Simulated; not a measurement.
Values are calculated unless marked as measured or tabulated.
Problem. The mean radii <r> (bohr) of the occupied orbitals of an atom or ion are listed with their occupations. Code: a radial shooting solver on a logarithmic mesh with Libxc functionals. Model: Dirac Kohn-Sham, PBE, spin-unpolarised, spherical densities, finite nucleus; Fermi nuclear charge, rms radius of each element as measured or else 0.836 A^(1/3) + 0.57 fm.

orbital  occ.       <r>
1s1/2       2  0.009997
2s1/2       2   0.04099
2p1/2       2   0.03187
2p3/2       4   0.04508
3s1/2       2    0.1085
3p1/2       2    0.1003
3p3/2       4    0.1239
3d3/2       4    0.1056
3d5/2       6    0.1120
4s1/2       2    0.2330
4p1/2       2    0.2284
4p3/2       4    0.2715
4d3/2       4    0.2630
4d5/2       6    0.2745
4f5/2       6    0.2539
4f7/2       8    0.2593
5s1/2       2    0.4622
5p1/2       2    0.4700
5p3/2       4    0.5552
5d3/2       4    0.5888
5d5/2       6    0.6146
6s1/2       2    0.9544
6p1/2       2     1.023
5f5/2       6    0.7233
5f7/2       8    0.7411
6p3/2       4     1.266
7s1/2       1     2.577
6d3/2       4     1.761
6d5/2       6     1.944

Name the element and its charge. Open shells, if any, fill j = l - 1/2 first.

Solution. Z = 111, roentgenium, charge 0: Rg in [Rn] 5f14 6d10 7s1. The 1s radius gives Z: for a bare nucleus <r> = (2 gamma + 1)/(2Z) with gamma = sqrt(1 - (Z/c)^2), 0.009788 bohr for Z = 111, and screening makes it slightly larger (0.009997 here). The occupations add up to 111, and the charge is Z minus that.

Timing: the calculation behind this took 0.31 s of wall time on one thread (processor not recorded).
